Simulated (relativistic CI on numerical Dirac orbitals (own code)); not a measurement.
## Og55+: sensitivity of the levels to the model

Base calculation: Dirac-Coulomb-Breit CI, separate exchange-only KLI orbitals for each configuration, model QED (radiative potential, 1s self-energy scaled to tabulated hydrogen-like ionisation energies up to Z = 110 and extrapolated), unscaled Slater integrals.

Configurations in the expansion (outside the closed core [Kr] 4d10): 4f14 5s2 5p, 4f14 5s2 5d, 4f14 5s 5p2, 4f14 5p3, 4f14 5s2 5f, 4f14 5s 5p 5d, 4f14 5s2 5g, 4f14 5s 5p 5f, 4f14 5p 5d2, 4f12 5s2 5p3, 4f14 5s 5p 5g, 4f14 5s2 6s, 4f13 5s2 5p2, 4f14 5s 5d2, 4f14 5p2 5d, 4f13 5s 5p3. Levels of other configurations are missing.

Variants: (1) valence Slater integrals scaled by 0.9; (2) only the first 3 configurations. Shifts of the energy above 4f14 5s2 5p 2P°_1/2, in eV, for the lowest level and the first level of each name with at least 55 % of one term (blank where a level changes its place among those of its configuration and J or its character, or is not in the variant):

| Level | Base | Δ(1) | Δ(2) |
| --- | --- | --- | --- |
| 4f14 5s2 5p 2P°_1/2 | 0.000 | 0.000 | 0.000 |
| 4f14 5s2 5p 2P°_3/2 | 395.790 | +0.179 | +0.960 |
| 4f14 5s 5p2 4P_3/2 | 507.174 | +1.269 | -0.482 |
| 4f14 5s 5p2 2D_5/2 | 516.510 | +0.417 | -0.185 |
| 4f14 5s 5p2 2D_3/2 | 527.107 | -0.555 | +0.278 |
| 4f14 5s 5p2 2P_1/2 | 528.141 | -0.831 | +0.114 |
| 4f14 5s2 5d 2D_3/2 | 593.220 | -0.069 | +0.901 |
| 4f14 5s2 5d 2D_5/2 | 655.953 | +0.055 | +0.937 |
| 4f14 5s 5p 5d 4F°_3/2 | 698.007 | +1.439 |  |
| 4f14 5s2 5f 2F°_5/2 | 888.372 | +0.040 |  |
| 4f14 5s2 5f 2F°_7/2 | 907.288 | -0.103 |  |
| 4f14 5s 5p2 4P_5/2 | 907.328 | +0.697 | +0.176 |
| 4f14 5s 5p2 2S_1/2 | 923.311 | -0.830 | +0.746 |
| 4f14 5s 5p2 2P_3/2 | 925.027 | -1.026 | +0.754 |

At this charge energies of transitions that change n are usually good to better than 1 %, and those within a shell (Δn = 0) to a few per cent.

Ionisation energy from the two ground configurations alone: base 2930.65 eV.

LS names give the leading component of a level, which can be under half, so a name can repeat, a term be missing and a line seem to break the LS rules.

Run times: 3 timed runs behind this took 0.22 to 1.2 s of wall time each, on one thread (processor not recorded).
